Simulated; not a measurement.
Series: H-ended zinc-blende III-V and SiC nanodots of 14 atoms. Isolated molecules, 0 K electronic values unless said otherwise. Each species was relaxed from one start; no search for lower structures was made at this level. The two In dots stayed close to the threefold-symmetric zinc-blende shape. The two Al dots distorted away from it, each forming two Al–H–Al bridges, and their values are for these distorted structures. In the def2 sets, heavy atoms carry core potentials.

A: InP (In7P7H20 nanodot)
B: AlAs (Al7As7H20 nanodot)
C: AlP (Al7P7H20 nanodot)
D: InAs (As7In7H20 nanodot)

Task: Put the candidates in order of dipole moment, lowest first, for PBE0-D3(BJ)/def2-SVP // PBE-D3(BJ)/def2-SVP.

Result: B (6.24 D), C (7.88 D), D (10.49 D), A (11.55 D)
